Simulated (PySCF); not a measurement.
Isomers of C3H8AsB. The calculation used PBE0-D3(BJ)/def2-SVP geometry optimisation, gas phase in PySCF. Energies are electronic, without zero-point or thermal terms, for one conformer each. No frequencies were run at this level. Point groups hold within 0.08 Å.

Task: Rank from lowest to highest electronic energy at this level (kJ/mol).
A. `[BH2:1][AsH:2][CH2:3][CH:4]=[CH2:5]` with H–B1–As2–C3 -149° and 41°, B1–As2–C3–C4 177°, As2–C3–C4–C5 -113°
B. `[AsH2:1][BH:2][CH:3]1[CH2:4][CH2:5]1` with H–As1–B2–C3 -138° and -41°, As1–B2–C3–C4 -144°
C. `[CH2:1]=[CH:2][CH2:3][BH:4][AsH2:5]` with C1–C2–C3–B4 -84°, C2–C3–B4–As5 102°, C3–B4–As5–H 146° and 50°
D. `CC#C[BH2-][AsH3+]`

Result: B (0.0), C (13.8), A (59.4), D (118.6).

As drawn, the lowest has a three-membered ring, which the highest lacks.

```json
{"SMILES": "[AsH2]BC1CC1", "E (Eh)": "-2378.99482", "E rel (kJ/mol)": "0.0", "dipole (D)": "1.68", "point group": "–", "A, B, C (MHz)": "13374, 1088, 1077"}
{"SMILES": "C=CCB[AsH2]", "E (Eh)": "-2378.98955", "E rel (kJ/mol)": "13.8", "dipole (D)": "1.18", "point group": "C1", "A, B, C (MHz)": "6840, 1461, 1300"}
{"SMILES": "B[AsH]CC=C", "E (Eh)": "-2378.97218", "E rel (kJ/mol)": "59.4", "dipole (D)": "0.96", "point group": "C1", "A, B, C (MHz)": "9952, 1513, 1423"}
{"SMILES": "CC#C[BH2-][AsH3+]", "E (Eh)": "-2378.94966", "E rel (kJ/mol)": "118.6", "dipole (D)": "4.00", "point group": "Cs", "A, B, C (MHz)": "9112, 1100, 1006"}
```

Task: How do the relative energies change in single points at PBE0/pcSseg-1 (no added dispersion term) on the same geometries?

Result: 
```
           SMILES  PBE0-D3(BJ)/def2-SVP (kJ/mol)  PBE0/pcSseg-1 (kJ/mol)  shift
     [AsH2]BC1CC1                            0.0                     0.0    0.0
      C=CCB[AsH2]                           13.8                    12.8   -1.0
       B[AsH]CC=C                           59.4                    52.9   -6.5
CC#C[BH2-][AsH3+]                          118.6                   110.6   -8.0
```

Each column counts from its own lowest isomer. The order is unchanged; the largest shift is 8.0 kJ/mol.

Task: As an exercise, what shares would exp(−E/RT) give at 1000 K from these electronic energies alone (no entropy, no degeneracies)?

Result: RT = 8.314 kJ/mol: [AsH2]BC1CC1 84.0 %, C=CCB[AsH2] 15.9 %, B[AsH]CC=C 0.1 %, CC#C[BH2-][AsH3+] under 0.1 %.

Wall-clock times with 13 atoms in the input: PBE0/pcSseg-1 NMR shielding (4 runs), 9.7 to 16 s each; PBE0-D3(BJ)/def2-SVP geometry optimisation (4 runs), 48 s to 1.7 min each. They ran on one thread of various Arm Neoverse and Intel Xeon processors. The times give a sense of scale, and aren't a controlled comparison. The hosts were shared with other jobs, which can slow a run.
